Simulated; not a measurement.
`[F][GaH][CH2]S` + H₂ → `S[CH2][GaH2]` + H–F at 400 K and 1 bar (hydrogenolysis of a Ga–F bond).

Program: an electronic-structure code. Geometries: PBE0-D4/def2-TZVP. ΔE: electronic, gas phase. CCSD(T)/CBS is the MP2 limit (def2-TZVPP, def2-QZVPP) plus CCSD(T) − MP2 in def2-TZVPP, frozen cores. This one scheme is used for every species. For Ga outer-core shells are correlated without core-valence functions, which leaves a few kJ/mol of doubt a bond. Scalar relativity is left out up to krypton. Each species was taken in one conformer, which may not be the lowest. Close contacts that the SMILES don't draw, and that count in the energies: S···Ga 2.77 Å in `[F][GaH][CH2]S`; Ga···S 2.62 Å in `S[CH2][GaH2]`.

| species | CCSD(T)/CBS energy (Eh) | H − E (kJ/mol) | S (J/(mol·K)) |
| --- | --- | --- | --- |
| `[F][GaH][CH2]S` | -2462.00217 | 148.5 | 373.0 |
| H₂ | -1.17544 | 38.0 | 139.0 |
| `S[CH2][GaH2]` | -2362.75499 | 156.9 | 338.8 |
| H–F | -100.39570 | 36.5 | 182.2 |

H − E and S are ideal-gas, rigid-rotor, harmonic terms from PBE0-D4/def2-TZVP, for one conformer and one mirror image of each species. For small species the MP2-based limit differs from directly extrapolated CCSD(T) by up to some mEh (0.8 for H₂); such offsets cancel only in part. 1 Eh = 2625.50 kJ/mol, R = 8.31446 J/(mol·K).

By hand: ΔE, ΔH, ΔS and ΔG.

ΔE = (-2362.75499) + (-100.39570) − (-2462.00217) − (-1.17544) = 0.02692 Eh = 70.7 kJ/mol. Δ(H − E) = 156.9 + 36.5 − 148.5 − 38.0 = 6.9, so ΔH = 77.6 kJ/mol. ΔS = 338.8 + 182.2 − 373.0 − 139.0 = 9.0 J/(mol·K). ΔG = 77.6 − 400 × (9.0)/1000 = 74.0 kJ/mol.

By hand: the equilibrium constant, and the temperature at which ΔG would vanish if ΔH and ΔS stayed fixed.

log₁₀ K = −ΔG/(RT ln 10) = -9.7. ΔG = 0 at ΔH/ΔS = 8622 K, far beyond where these terms or the molecules hold.

The number of gas molecules stays the same, so ΔS is small and ΔH decides. A doubt of 5 kJ/mol in ΔE shifts log₁₀ K by 0.7 here. Other conformers and mirror images would add mixing entropy, several J/(mol·K) or more a flexible species. These are equilibria of isolated gas molecules and say nothing of rates. Largest T1 diagnostic: 0.013 (customary marks: 0.02 for closed shells, 0.045 for open ones).

Wall-clock times of runs on species here (2 to 8 atoms): CCSD(T)/def2-QZVPP single point (2 runs), 0.15 to 0.75 s each on 2 threads; PBE0-D4/def2-TZVPP single point (4 runs), 0.05 to 3.3 s each on 2 to 4 threads; PBE0-D4/def2-TZVP relaxation (4 runs), 0.15 to 67 s each on 2 to 4 threads; MP2/def2-QZVPP single point (2 runs), 17 to 20 s each on 2 to 4 threads; CCSD(T)/def2-TZVPP single point (4 runs), 0.1 to 84 s each on 2 to 4 threads; PBE0-D4/def2-TZVP vibrational analysis (4 runs), 0.15 to 93 s each on 2 to 4 threads. They ran on Arm Neoverse V1 or Arm Neoverse V2 (where recorded). Some hosts were shared with other jobs. The program was a development build.
